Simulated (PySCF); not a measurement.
Cost against size for one kind of job: PySCF, GIAO PBE0/pcSseg-1 NMR shielding, non-relativistic, gas phase; work: shieldings, charges and field gradients. Hardware: an Arm Neoverse V1 with one thread (shared host). Other jobs ran on the host; a repeat could differ by tens of per cent or more.

```tsv
species (SMILES)	atoms	electrons	basis functions	SCF cycles	wall time
CC/C=C\[S-]	12	48	127	14	11 s
CC/C=C/[S-]	12	48	127	13	9.8 s
C=C(F)C(F)(F)F	9	56	129	14	10 s
C#C[Si@@H](BC=C)C=C	17	64	188	15	34 s
F/C=C/O/C=C(\F)OC(F)F	15	86	207	15	?
CO[C@@H](C)[Si@H](Cl)C(C)=O	20	88	222	14	?
OB(O)[SiH2]C[SiH2]C[SiH3]	21	88	222	13	52 s
C=C[P@@H+](/C=C\C)C(C)C	25	78	240	13	55 s
C=CC[P+](C)(C)/C=C/C	25	78	240	14	?
```

Task: Estimate the withheld figures.

Result: `F/C=C/O/C=C(\F)OC(F)F`: 34 s; `CO[C@@H](C)[Si@H](Cl)C(C)=O`: 94 s; `C=CC[P+](C)(C)/C=C/C`: 55 s.

Task: With all rows, how does the wall time grow with the number of basis functions N?

Result: A straight line through log(time) against log(N) has slope 2.9 between N = 127 and 240, and the rows scatter about it by a factor of about 1.3 (standard error of the fit). This is a fit to these rows, whose iteration counts differ, not the method's formal scaling.

Task: Which species took longest, and how many times the shortest run?

Result: `CO[C@@H](C)[Si@H](Cl)C(C)=O`, at 94 s: about 9.6 times the shortest (9.8 s).
